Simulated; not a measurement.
H7Ge3, charge +1, singlet, geometry from GFN2-xTB (a state made from the parent by changing its charge). Base run: PBE/6-31G*.

The program was given this input:
Input:
```yaml
crystal:
  periodic: [false, false, false]
  atoms:
    - {symbol: Ge, position_ang: [2.10517554, 0.54051436, -0.10919546]}
    - {symbol: Ge, position_ang: [-0.00563252, -0.83524461, -0.31411697]}
    - {symbol: Ge, position_ang: [-2.08063601, 0.28223317, 0.41586544]}
    - {symbol: H, position_ang: [3.14162092, 0.62685163, 1.04993903]}
    - {symbol: H, position_ang: [2.73953943, 1.57426415, -1.08683045]}
    - {symbol: H, position_ang: [0.23661917, -1.17295556, -1.78334654]}
    - {symbol: H, position_ang: [0.57347034, -2.02605648, 0.44626259]}
    - {symbol: H, position_ang: [-3.15341794, -0.74232271, 0.24126009]}
    - {symbol: H, position_ang: [-2.26261313, 1.47000286, -0.47692958]}
    - {symbol: H, position_ang: [-1.88024295, 0.67012238, 1.84794890]}
basis:
  gaussian:
    orbitals: 6-31G*
hamiltonian:
  xc: pbe
total_charge: 1
```

Variants of this job, named by their change:

```csv
change,basis functions,E (Eh)
base,119,-6233.11316
basis = ANO-RCC-VDZP; relativity = spin-free X2C,116,-6299.44247
basis = x2c-SVPall; relativity = spin-free X2C; nucleus = Gaussian,131,-6298.31152
basis = ANO-RCC-VDZP; relativity = spin-free X2C; nucleus = Gaussian,116,-6299.40243
basis = x2c-TZVPall; relativity = spin-free X2C; nucleus = Gaussian,186,-6299.40103
basis = x2c-TZVPall; relativity = spin-free X2C,186,-6299.43474
basis = ANO-RCC-VDZP; relativity = none,116,-6194.45165
basis = x2c-SVPall; relativity = none,131,-6207.76455
basis = x2c-SVPall; relativity = spin-free X2C,131,-6298.34251
basis = x2c-TZVPall; relativity = none,186,-6205.53791
```

Absolute energies of different levels of theory aren't comparable as measures of quality.

The program warned in this series: the basis is contracted for relativity, which the run leaves out.

Basis sets contracted for a relativistic Hamiltonian are a mismatch without it, so the rows without relativity aren't non-relativistic limits. No row has spin-orbit coupling; sets with core potentials leave out the core electrons.
